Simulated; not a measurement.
Excited configurations of At2+: one electron is placed in a higher orbital outside [Hg] 6p2. The ground configuration is [Hg] 6p3. Calculated with a radial shooting solver on a logarithmic mesh with Libxc functionals: Dirac Kohn-Sham, PBE, spin-unpolarised, spherical densities, finite nucleus; open shells are shared between the two j in proportion to 2j + 1; Fermi nuclear charge, rms radius 5.5391 fm. Excitation = E - E(ground); binding = E(ion) - E, where the ion is the core of charge +3; n* = 3/sqrt(2 binding) in atomic units, and the quantum defect is n - n*. Eigenvalue and <r> are those of j = l + 1/2.

| outer orbital | excitation (eV) | binding (eV) | n* | quantum defect | eigenvalue (eV) | <r> (bohr) |
|---|---|---|---|---|---|---|
| 5f | 18.031 | 9.866 | 3.523 | 1.477 | -6.885 | 3.775 |
| 6d | 13.572 | 14.325 | 2.924 | 3.076 | -11.183 | 3.596 |
| 6f | 21.399 | 6.498 | 4.341 | 1.659 | -5.265 | 7.546 |
| 7s | 12.702 | 15.194 | 2.839 | 4.161 | -12.801 | 4.222 |
| 7p | 16.151 | 11.745 | 3.229 | 3.771 | -9.626 | 5.269 |
| 7f | 23.456 | 4.441 | 5.251 | 1.749 | -3.714 | 12.13 |

Estimate the row for 7d.

Answer. excitation (eV) 20.033; binding (eV) 7.864; n* 3.946; quantum defect 3.054; eigenvalue (eV) -6.569; <r> (bohr) 7.184. The Delta-SCF ionisation energy is 27.897 eV (NIST Atomic Spectra Database: 26.58 eV, semi-empirical). Self-interaction in the functional shifts the binding energies and quantum defects, so they are the method's values and not measured ones. Spin polarisation and multiplet splitting are left out, so open shells lie too high by an amount that depends on their filling. Sharing an open shell by 2j + 1 raises it above the true ground level by a part of the spin-orbit splitting, which enters the differences from NIST.

Beside tabulated values, note that spin-unpolarised runs miss the spin-polarisation part of the exchange energy of open shells.

Run times: 9 timed runs behind this needed 0.23 to 0.27 s of wall time each (median 0.26 s), on one thread of Arm Neoverse N1. The hosts were shared with other jobs.
